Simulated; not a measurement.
Species: Es XIX. Configuration: [Hg] 5f1 (the NIST ground configuration).

Calculated with a radial shooting solver on a logarithmic mesh with Libxc functionals: scalar-relativistic Kohn-Sham, exchange-only LDA, spin-polarised, spherical densities, point nucleus; open shells are filled with parallel spins first (spin-orbit coupling, left out, can overturn this in heavy ions).

Energy parts (hartree):
| part | energy |
|---|---|
| total | -33706.2410 |
| kinetic | 41198.2468 |
| electron-nucleus | -85639.3476 |
| Hartree | 11233.9602 |
| exchange | -499.1004 |

Orbitals (lengths in bohr, moments of r in powers of bohr):
orbital  occ.  eigenvalue (hartree)      <r^2>
1s down     1             -5132.227  0.0002105
1s up       1             -5132.227  0.0002105
2s up       1             -998.9702   0.003116
2s down     1             -998.9697   0.003116
2p up       3             -807.7020   0.002918
2p down     3             -807.7016   0.002918
3s up       1             -268.4628    0.02001
3s down     1             -268.4539    0.02001
3p up       3             -216.3311    0.02220
3p down     3             -216.3217    0.02220
3d up       5             -176.5077    0.01861
3d down     5             -176.5000    0.01861
4s up       1             -81.36258    0.09072
4s down     1             -81.35610    0.09072
4p up       3             -64.37411     0.1083
4p down     3             -64.36792     0.1083
4d up       5             -49.20482     0.1169
4d down     5             -49.19788     0.1169
4f up       7             -33.79988     0.1103
4f down     7             -33.79031     0.1103
5s up       1             -28.92720     0.3610
5s down     1             -28.89731     0.3607
5p up       3             -23.31683     0.4542
5p down     3             -23.28079     0.4537
5d up       5             -17.88609     0.5703
5d down     5             -17.84603     0.5698
6s up       1             -13.61692      1.243
6s down     1             -13.57888      1.244
5f up       1             -12.56509     0.7720
5f down     0             -12.52307     0.7722
6p up       0             -11.58205      1.557
6p down     0             -11.54934      1.561
7s up       0              -8.00417      3.313
7s down     0              -7.98893      3.322

The highest occupied level is 5f up at -341.91 eV. Spin moment in Bohr magnetons: 1. Summed over all electrons, <r^2> = 16.33 bohr^2, which gives a Langevin (diamagnetic) susceptibility term of -12.9 x 10^-6 cm^3/mol. The density falls to 0.001 e/bohr^3 at r = 2.03 bohr. For comparison, the ionisation energy in NIST's Atomic Spectra Database is 367 eV (theoretical). In exact Kohn-Sham theory the highest level is minus the ionisation energy, but local and semilocal functionals leave it too shallow, through self-interaction and a potential that decays too fast; potentials with the right tail come closer.

The calculation behind this needed 0.38 s of wall time on one thread (processor not recorded).
